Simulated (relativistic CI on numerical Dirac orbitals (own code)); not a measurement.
# Electric-dipole transitions in Fr LXXVII

These numbers are calculated, not measured: Dirac-Coulomb-Breit CI, KLI orbitals optimised for each configuration, model QED (radiative potential, 1s self-energy scaled to tabulated hydrogen-like ionisation energies), unscaled Slater integrals (own radial code, finite nucleus).

CI space (outside the closed core [Ne]): 3s, 3p, 3d, 4s, 4p, 4d, 4f, 5s, 5p, 5d, 5f, 5g, 6s, 6p, 6d. Levels of other configurations are missing.

| λ vac (Å) | Lower | Upper | A (s⁻¹) | E lower (eV) | E upper (eV) |
| --- | --- | --- | --- | --- | --- |
| 1.9773 | 3p 2P°_3/2 [3] | 5d 2D_5/2 [17] | 1.28e+14 | 1024.12 | 7294.40 |
| 2.0446 | 3d 2D_3/2 [4] | 5f 2F°_5/2 [18] | 1.72e+14 | 1252.17 | 7316.16 |
| 2.1003 | 3d 2D_5/2 [5] | 5f 2F°_7/2 [19] | 1.72e+14 | 1430.51 | 7333.69 |
| 2.4075 | 3p 2P°_1/2 [2] | 4d 2D_3/2 [9] | 1.80e+14 | 208.14 | 5358.06 |
| 2.5111 | 3s 2S_1/2 [1] | 4p 2P°_1/2 [7] | 1.41e+14 | 0.00 | 4937.40 |
| 2.8108 | 3p 2P°_3/2 [3] | 4d 2D_5/2 [10] | 2.44e+14 | 1024.12 | 5435.09 |
| 2.9334 | 3d 2D_3/2 [4] | 4f 2F°_5/2 [11] | 4.85e+14 | 1252.17 | 5478.82 |
| 3.0371 | 3d 2D_5/2 [5] | 4f 2F°_7/2 [12] | 4.98e+14 | 1430.51 | 5512.89 |
| 3.2390 | 3p 2P°_3/2 [3] | 4s 2S_1/2 [6] | 1.17e+14 | 1024.12 | 4851.98 |
| 5.3503 | 4p 2P°_1/2 [7] | 5d 2D_3/2 [16] | 3.00e+13 | 4937.40 | 7254.72 |
| 6.1295 | 4p 2P°_3/2 [8] | 5d 2D_5/2 [17] | 4.80e+13 | 5271.65 | 7294.40 |
| 6.3318 | 4d 2D_3/2 [9] | 5f 2F°_5/2 [18] | 8.54e+13 | 5358.06 | 7316.16 |
| 6.5303 | 4d 2D_5/2 [10] | 5f 2F°_7/2 [19] | 9.06e+13 | 5435.09 | 7333.69 |
| 6.6736 | 4f 2F°_5/2 [11] | 5g 2G_7/2 [20] | 1.47e+14 | 5478.82 | 7336.66 |
| 6.7599 | 4f 2F°_7/2 [12] | 5g 2G_9/2 [21] | 1.50e+14 | 5512.89 | 7347.02 |
| 7.1653 | 4p 2P°_3/2 [8] | 5s 2S_1/2 [13] | 3.83e+13 | 5271.65 | 7002.00 |
| 11.361 | 5p 2P°_3/2 [15] | 6d 2D_5/2 [26] | 1.38e+13 | 7212.49 | 8303.81 |
| 11.876 | 3p 2P°_1/2 [2] | 3d 2D_3/2 [4] | 6.28e+12 | 208.14 | 1252.17 |
| 12.106 | 3s 2S_1/2 [1] | 3p 2P°_3/2 [3] | 8.36e+12 | 0.00 | 1024.12 |
| 13.411 | 5p 2P°_3/2 [15] | 6s 2S_1/2 [22] | 1.51e+13 | 7212.49 | 8137.02 |
| 29.474 | 4p 2P°_1/2 [7] | 4d 2D_3/2 [9] | 1.76e+12 | 4937.40 | 5358.06 |
| 29.543 | 4s 2S_1/2 [6] | 4p 2P°_3/2 [8] | 1.99e+12 | 4851.98 | 5271.65 |
| 30.508 | 3p 2P°_3/2 [3] | 3d 2D_5/2 [5] | 4.63e+11 | 1024.12 | 1430.51 |
| 58.904 | 5s 2S_1/2 [13] | 5p 2P°_3/2 [15] | 6.43e+11 | 7002.00 | 7212.49 |
| 59.019 | 5p 2P°_1/2 [14] | 5d 2D_3/2 [16] | 6.03e+11 | 7044.64 | 7254.72 |
| 75.862 | 4p 2P°_3/2 [8] | 4d 2D_5/2 [10] | 1.29e+11 | 5271.65 | 5435.09 |
| 103.33 | 6s 2S_1/2 [22] | 6p 2P°_3/2 [24] | 2.54e+11 | 8137.02 | 8257.00 |
| 103.67 | 6p 2P°_1/2 [23] | 6d 2D_3/2 [25] | 2.44e+11 | 8161.22 | 8280.82 |
| 151.36 | 5p 2P°_3/2 [15] | 5d 2D_5/2 [17] | 4.47e+10 | 7212.49 | 7294.40 |
| 264.89 | 6p 2P°_3/2 [24] | 6d 2D_5/2 [26] | 1.84e+10 | 8257.00 | 8303.81 |

Terms are leading LS components. Brackets give the number of a level in order of energy, since labels repeat. The list gives strong lines, with weight on those to low levels, without lines whose two gauges differ by over a factor of 2.5. Levels whose partners in the same complex of configurations lie outside the list can be far off, and so can their lines. Rates are taken at the computed energies, electric ones in the length gauge.

At this charge energies of transitions that change n are usually good to better than 1 %, and those within a shell (Δn = 0) to a few per cent.

(1) From the table, what is the radiative lifetime of 5d 2D_5/2?

Results:

(1) The listed rates from this level add up to about 1.76e+14 s⁻¹, 98 % of its decay; with all channels τ = 5.58e-15 s.

The calculation behind this needed 0.95 s (wall time) on one thread (processor not recorded).
